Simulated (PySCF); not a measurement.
Species: C₅H₄O₃.
Atom-mapped SMILES: `[O:1]=[C:2]([OH:3])[c:4]1[cH:5][cH:6][cH:7][o:8]1` (hydrogens: H9 on O3; H10 on C5; H11 on C6; H12 on C7)

Computed geometry: GFN2-xTB, gas phase.

Entries marked ? are missing.

```tsv
coordinate	value
O1=C2	1.207 Å
C2–O3	?
C2–C4	?
C4–C5	?
C5–C6	?
C6–C7	1.367 Å
C7–O8	1.331 Å
C4–O8	1.350 Å
O3–H9	0.970 Å
C5–H10	1.070 Å
C6–H11	1.070 Å
C7–H12	1.073 Å
O1–C2–O3	?
O1–C2–C4	124.2°
O3–C2–C4	?
C2–C4–C5	129.2°
C2–C4–O8	?
C5–C4–O8	110.0°
C4–C5–C6	106.0°
C5–C6–C7	105.8°
C6–C7–O8	111.2°
C4–O8–C7	107.1°
```

Q: Estimate the withheld lengths and angles.

A: 
- C2–O3 = 1.340 Å, drawn single (carboxylic acid carbon to acid hydroxyl oxygen); 0.05 Å below the sum of covalent radii, 1.39 Å.
- C2–C4 = 1.460 Å, drawn single (carboxylic acid carbon to substituted aromatic carbon); equal to the sum of covalent radii, 1.46 Å.
- C4–C5 = 1.376 Å, aromatic (substituted aromatic carbon to aromatic CH carbon); 0.08 Å below the sum of covalent radii, 1.46 Å.
- C5–C6 = 1.407 Å, aromatic (both ends aromatic CH carbon); 0.05 Å below the sum of covalent radii, 1.46 Å.
- O1–C2–O3 = 122.9°, at the carboxylic acid carbon; the outer atoms are 2.238 Å apart.
- O3–C2–C4 = 112.9°, at the carboxylic acid carbon; the outer atoms are 2.334 Å apart.
- C2–C4–O8 = 120.9°, at the substituted aromatic carbon; the outer atoms are 2.445 Å apart.

Radii are Cordero's, carbon taken as 0.76, 0.73 or 0.69 Å for four, three, and two or fewer neighbours.

No frequency check. The numbers are those of one conformer (O1–C2–O3–H 0°, O1–C2–C4–C5 0°).

The B3LYP/pcJ-1 indirect spin-spin coupling run behind this (12 atoms in its input) needed 30 s (wall time) on one thread (processor not recorded).
